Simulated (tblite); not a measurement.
Compound: C6H14AlBO.
SMILES with atom numbers: `[BH2:1][C@@H:2]([AlH2:3])[C@H:4]([CH3:5])[C:6](=[CH2:7])[O:8][CH3:9]` (hydrogens: H10, H11 on B1; H12 on C2; H13, H14 on Al3; H15 on C4; H16, H17, H18 on C5; H19, H20 on C7; H21, H22, H23 on C9)

Computed with GFN2-xTB (tblite), gas phase: L-BFGS steps from a force-field or distance-geometry start until the largest atomic force falls under 0.01 eV/Å.

Step 116: E = -716.2082 eV
```
atom  x, y, z in Å  |  force x, y, z in eV/Å
B1     -1.8649   -0.5437    1.4332   -0.014   0.008   0.001
C2     -1.6531    0.0149    0.0281   -0.011   0.030  -0.022
Al3    -0.8977    1.9274    0.0228    0.038   0.005   0.024
C4     -0.5716   -0.5759   -0.9314    0.011  -0.010  -0.032
C5     -0.5416   -2.0984   -0.9511   -0.009  -0.019   0.001
C6      0.7190    0.0522   -0.4907   -0.004   0.003   0.013
C7      1.1101    1.2344   -1.0413    0.001   0.001   0.016
O8      1.2696   -0.5270    0.5675   -0.009  -0.010  -0.006
C9      2.3532    0.1140    1.2131    0.001   0.002  -0.005
H10    -2.8811   -0.3131    1.9796    0.027   0.001  -0.009
H11    -1.0498   -1.1669    2.0001    0.013   0.001   0.004
H12    -2.5984    0.1147   -0.5308   -0.001  -0.015  -0.005
H13    -0.2662    2.6002    1.2744   -0.004   0.017   0.029
H14    -1.4100    2.8335   -1.1273   -0.006  -0.002  -0.004
H15    -0.7756   -0.2164   -1.9469   -0.007   0.022  -0.026
H16    -1.5198   -2.4769   -1.2371   -0.007  -0.021   0.025
H17     0.1922   -2.4576   -1.6722    0.011  -0.007   0.036
H18    -0.2928   -2.4764    0.0348    0.011  -0.036  -0.011
H19     2.0340    1.7106   -0.7564    0.008   0.033  -0.016
H20     0.7471    1.4863   -2.0272   -0.010   0.011   0.010
H21     2.6457   -0.5367    2.0356   -0.051   0.000  -0.008
H22     3.2005    0.2385    0.5324    0.010  -0.005  -0.002
H23     2.0465    1.0891    1.6014    0.003  -0.008  -0.013
```

Step 117: E = -716.2088 eV
```
atom  x, y, z in Å  |  force x, y, z in eV/Å
B1     -1.8722   -0.5474    1.4294   -0.012   0.007   0.004
C2     -1.6533    0.0142    0.0263   -0.003   0.026  -0.020
Al3    -0.8901    1.9240    0.0332    0.039   0.005   0.021
C4     -0.5719   -0.5781   -0.9320    0.034  -0.020  -0.039
C5     -0.5402   -2.1011   -0.9494   -0.011  -0.019   0.005
C6      0.7189    0.0514   -0.4927   -0.004   0.018  -0.007
C7      1.1105    1.2314   -1.0485    0.000  -0.009   0.018
O8      1.2687   -0.5231    0.5684   -0.023   0.005  -0.017
C9      2.3499    0.1244    1.2112    0.000  -0.006  -0.006
H10    -2.8882   -0.3115    1.9736    0.024   0.001  -0.010
H11    -1.0635   -1.1775    1.9985    0.013   0.005  -0.004
H12    -2.5957    0.1197   -0.5357   -0.014  -0.012  -0.004
H13    -0.2447    2.5782    1.2877   -0.008   0.020   0.032
H14    -1.4034    2.8477   -1.1025   -0.002  -0.007  -0.002
H15    -0.7745   -0.2201   -1.9485   -0.014   0.012  -0.015
H16    -1.5192   -2.4803   -1.2327   -0.001  -0.022   0.023
H17     0.1928   -2.4617   -1.6713    0.001   0.002   0.042
H18    -0.2894   -2.4788    0.0366    0.009  -0.024  -0.019
H19     2.0355    1.7086   -0.7670   -0.006   0.025  -0.019
H20     0.7453    1.4812   -2.0346   -0.006   0.005   0.024
H21     2.6358   -0.5165    2.0428   -0.040  -0.008   0.010
H22     3.2006    0.2370    0.5329    0.019   0.000  -0.006
H23     2.0435    1.1050    1.5848    0.003  -0.006  -0.011
```

Step 118: E = -716.2094 eV
```
atom  x, y, z in Å  |  force x, y, z in eV/Å
B1     -1.8726   -0.5460    1.4285   -0.016   0.015   0.001
C2     -1.6532    0.0134    0.0248    0.019   0.016  -0.021
Al3    -0.8880    1.9218    0.0369    0.032  -0.008   0.010
C4     -0.5714   -0.5792   -0.9333    0.041  -0.022  -0.035
C5     -0.5387   -2.1026   -0.9495   -0.009  -0.011   0.005
C6      0.7190    0.0510   -0.4938   -0.011   0.019  -0.021
C7      1.1090    1.2328   -1.0474    0.008  -0.007   0.002
O8      1.2696   -0.5245    0.5658   -0.034   0.006  -0.021
C9      2.3477    0.1262    1.2093   -0.004  -0.016  -0.023
H10    -2.8869   -0.3060    1.9733    0.010   0.003  -0.009
H11    -1.0664   -1.1757    1.9995    0.033  -0.008   0.002
H12    -2.5942    0.1179   -0.5376   -0.040  -0.005  -0.015
H13    -0.2388    2.5688    1.2894    0.002   0.035   0.063
H14    -1.4027    2.8502   -1.0919   -0.008   0.004  -0.016
H15    -0.7723   -0.2200   -1.9501   -0.022  -0.003  -0.008
H16    -1.5180   -2.4821   -1.2310    0.001  -0.023   0.017
H17     0.1944   -2.4631   -1.6713   -0.005   0.003   0.036
H18    -0.2867   -2.4812    0.0359    0.006  -0.011  -0.018
H19     2.0362    1.7084   -0.7693   -0.018   0.020  -0.017
H20     0.7408    1.4852   -2.0321   -0.001  -0.002   0.032
H21     2.6232   -0.5075    2.0480   -0.015  -0.028   0.049
H22     3.2029    0.2283    0.5360    0.035   0.004  -0.015
H23     2.0423    1.1108    1.5703   -0.005   0.019   0.003
```

**Question.** Estimate the geometry and energy of step 119. (The exact step hangs on the optimiser's Hessian estimate; all steps are aligned on step 118, rigid shifts and turns removed.)

**Answer.** E = -716.2101 eV, largest force 0.058 eV/Å
```
atom  x, y, z in Å  |  force x, y, z in eV/Å
B1     -1.8847   -0.5527    1.4221    0.008   0.014  -0.005
C2     -1.6545    0.0126    0.0212    0.027   0.009  -0.014
Al3    -0.8734    1.9155    0.0545    0.020   0.015   0.005
C4     -0.5719   -0.5829   -0.9358    0.029  -0.009  -0.016
C5     -0.5362   -2.1065   -0.9456   -0.005  -0.002   0.007
C6      0.7179    0.0509   -0.4992   -0.012   0.003  -0.025
C7      1.1089    1.2288   -1.0600    0.015   0.006  -0.017
O8      1.2667   -0.5168    0.5657   -0.034   0.029  -0.027
C9      2.3418    0.1423    1.2062   -0.002  -0.021  -0.010
H10    -2.8984   -0.3050    1.9644    0.009   0.001  -0.012
H11    -1.0864   -1.1931    1.9946    0.016   0.007  -0.014
H12    -2.5927    0.1254   -0.5443   -0.036  -0.001  -0.012
H13    -0.2044    2.5315    1.3150   -0.012   0.031   0.048
H14    -1.3857    2.8736   -1.0542    0.007  -0.019   0.010
H15    -0.7735   -0.2264   -1.9536   -0.025  -0.020   0.001
H16    -1.5155   -2.4898   -1.2220    0.005  -0.022   0.010
H17     0.1969   -2.4667   -1.6670   -0.006  -0.007   0.019
H18    -0.2793   -2.4823    0.0396    0.002   0.000  -0.011
H19     2.0393    1.7038   -0.7901   -0.034   0.014  -0.012
H20     0.7355    1.4786   -2.0439    0.005  -0.010   0.042
H21     2.6029   -0.4759    2.0617   -0.005  -0.010   0.032
H22     3.2044    0.2251    0.5385    0.021   0.001   0.004
H23     2.0376    1.1369    1.5427    0.006  -0.008  -0.003
```

The energy changes by -0.0007 eV. The first-order estimate −F·Δx gives -0.0012 eV and the mean of the old and new forces, exact on a quadratic surface, -0.0007 eV. The step makes an angle of 86° with the force vector and moves no atom by more than 0.057 Å.

What follows is the cost of the whole relaxation. Hardware: Arm Neoverse N1, one thread, no GPU (shared host). Cost: 3.0 s of wall time.
